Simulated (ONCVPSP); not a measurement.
Building the ONCV potential for Pu (PBE, fully relativistic).

```json
{
  "Element": "plutonium (Pu)",
  "Generator": "ONCVPSP 4.0.1",
  "Type": "optimised norm-conserving Vanderbilt (ONCV)",
  "Functional": "PBE",
  "Relativity": "fully relativistic",
  "Frozen core": "[Xe] 4f14 5d10",
  "Valence charge": "16",
  "Reference configuration": "5f6 6s2 6p6 7s2",
  "Partial waves": "6s+7s: rc 2.15 bohr, ncon 4, nbas 8, qcut 6.5 1/bohr, 2 projectors; 6p: rc 2.75 bohr, ncon 3, nbas 7, qcut 6 1/bohr, 3 projectors, debl 3.7 Ha; d scattering state at 0.18 Ha: rc 2.45 bohr, ncon 3, nbas 6, qcut 3.7 1/bohr, 3 projectors, debl 2.2 Ha; 5f: rc 1.70 bohr, ncon 4, nbas 9, qcut 9.9 1/bohr, 1 projector",
  "Local potential": "polynomial inside 1.30 bohr (lpopt 5, dvloc0 3 Ha)",
  "Core correction": "Teter function, parameters optimised by the program"
}
```

Open shells are filled in proportion to 2j + 1.

In the d channel the program set the typed energies aside and used 0.050, 2.250, 4.450 Ha (j = l + 1/2; the other j can differ).

Poles of the logarithmic derivatives, all-electron (AE) and pseudo (PS). Narrow ghost or core levels that the grid stepped over were put in at their known energies. s: poles at -1.5, 4.5 (AE) and -2.4, -1.5, 4.4 (PS) Ha. p3/2: poles at -0.5, 2.9 (AE) and -0.5, 2.9 (PS) Ha. p1/2: poles at -1.0, 2.3 (AE) and -1.0, 2.3 (PS) Ha. d5/2: poles at 1.1 (AE) and 1.1 (PS) Ha. d3/2: poles at 1.0 (AE) and 1.0 (PS) Ha. f7/2: poles at 0.7 (AE) and 0.7 (PS) Ha. f5/2: poles at 0.6 (AE) and 0.6 (PS) Ha. Test radii: s 2.19, p3/2 2.80, p1/2 2.80, d5/2 2.48, d3/2 2.48, f7/2 1.72, f5/2 1.72 bohr.

- Cutoffs needed: 39 Ha and 44 Ha (the cutoffs (Ha) at which the residual kinetic energy of the hardest occupied pseudo-wave falls to 1 and 0.1 mHa per electron)
- Ghost test: ghosts flagged at negative energy: s at -66.6 eV; GHOST(+) flagged for p3/2 at 184.9 eV, p1/2 at 218.5 eV, d5/2 at 221.6 eV, d3/2 at 227.8 eV; a true bound ghost makes a file unfit for plane-wave use
- Configuration tests: 3 of 4 tests not solved or not reliable
- rms error of d²Exc/dni dnj: 6.82 mHa without and 1.15 mHa with the model core

The ONCVPSP run behind this needed 9.4 s (wall time) on one thread (processor not recorded).
